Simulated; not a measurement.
Ta IV, 70 electrons, occupied as [Xe] 4f14 5d2. All-electron calculation, scalar-relativistic Kohn-Sham, BLYP, spin-polarised, spherical densities, point nucleus; open shells are filled with parallel spins first (spin-orbit coupling, left out, can overturn this in heavy ions). Program: a radial shooting solver on a logarithmic mesh with Libxc functionals.

Normalised radial functions P(r) = r R(r), r in bohr:

```
   r/bohr * 4f up, o 5d up (the largest magnitude, 1.26, reaches the edge; | marks zero, & curves that meet)
0.0006863                             &
0.0009154                             &
 0.001221                             &
 0.001641                             &
 0.002189                             &
  0.00292                             &
 0.003895                             &
 0.005236                             &
 0.006984                             &
 0.009315                             &
  0.01242                             &
  0.01657                             &
  0.02228                             &
  0.02971                             *o
  0.03963                             *o
  0.05286                             |*o
  0.07107                             |*  o
  0.09478                             |  * o
   0.1264                             |    o*
   0.1686                             |  o       *
   0.2249                            o|                *
   0.3024                       o     |                      *
   0.4033                     o       |                          *
   0.5379                        o    |                         *
   0.7174                             |  o                 *
   0.9645                             |          o   *
    1.286                             |        *      o
    1.716                             |   *            o
    2.288                             | *          o
    3.052                             *      o
    4.104                             *  o
    5.473                             *o
```

4f up: eigenvalue -52.711 eV, 0 radial nodes, <r> = 0.639 bohr, 90 % of the charge inside 1.07 bohr. 5d up: eigenvalue -29.708 eV, 2 radial nodes at r = 0.215, 0.648 bohr, <r> = 1.84 bohr, 90 % of the charge inside 2.80 bohr.

The run behind this took 0.42 s of wall time on one thread of Arm Neoverse N1. The host was shared, so the time is rough.
